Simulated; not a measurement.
All-electron atom: No XII in [Rn] 5f5. Calculated with a radial shooting solver on a logarithmic mesh with Libxc functionals: Dirac Kohn-Sham, BLYP, spin-unpolarised, spherical densities, finite nucleus; open shells fill j = l - 1/2 first; Fermi nuclear charge, rms radius 5.9 fm (estimated from 0.836 A^(1/3) + 0.57 fm).

Radial electron density D(r) = 4 pi r^2 rho(r):

```
   r/bohr * D(r) (the largest magnitude, 203, reaches the edge; | marks zero)
0.0005693 |     *
0.0006575 |      *
0.0007593 |       *
0.0008699 |        *
 0.001005 |          *
  0.00116 |            *
  0.00134 |              *
 0.001547 |                 *
 0.001787 |                    *
 0.002048 |                       *
 0.002365 |                          *
 0.002731 |                             *
 0.003154 |                                 *
 0.003642 |                                    *
 0.004207 |                                       *
 0.004819 |                                          *
 0.005566 |                                            *
 0.006428 |                                             *
 0.007423 |                                             *
 0.008573 |                                            *
 0.009901 |                                           *
  0.01143 |                                         *
   0.0131 |                                       *
  0.01513 |                                       *
  0.01747 |                                       *
  0.02018 |                                         *
   0.0233 |                                             *
  0.02691 |                                                 *
  0.03083 |                                                    *
  0.03561 |                                                      *
  0.04113 |                                                     *
   0.0475 |                                                 *
  0.05485 |                                              *
  0.06335 |                                            *
  0.07258 |                                              *
  0.08382 |                                                  *
   0.0968 |                                                     *
   0.1118 |                                                     *
   0.1291 |                                               *
   0.1491 |                                       *
   0.1708 |                                   *
   0.1973 |                                    *
   0.2278 |                                       *
   0.2631 |                                        *
   0.3039 |                                  *
   0.3509 |                         *
   0.4053 |                  *
   0.4643 |               *
   0.5363 |              *
   0.6193 |             *
   0.7153 |          *
    0.826 |       *
    0.954 |     *
    1.093 |    *
    1.262 |  *
    1.458 | *
    1.684 |*
    1.944 *
    2.245 *
    2.572 *
    2.971 *
    3.431 *
```

D(r) has 4 maxima, at r = 0.00713, 0.0359, 0.102, 0.247 bohr, and minima at 0.0155, 0.0633, 0.178 bohr, inside which lie 2.14, 10.76, 30.24 electrons.

Time and hardware: the run behind this took 0.18 s of wall time on one thread (processor not recorded).
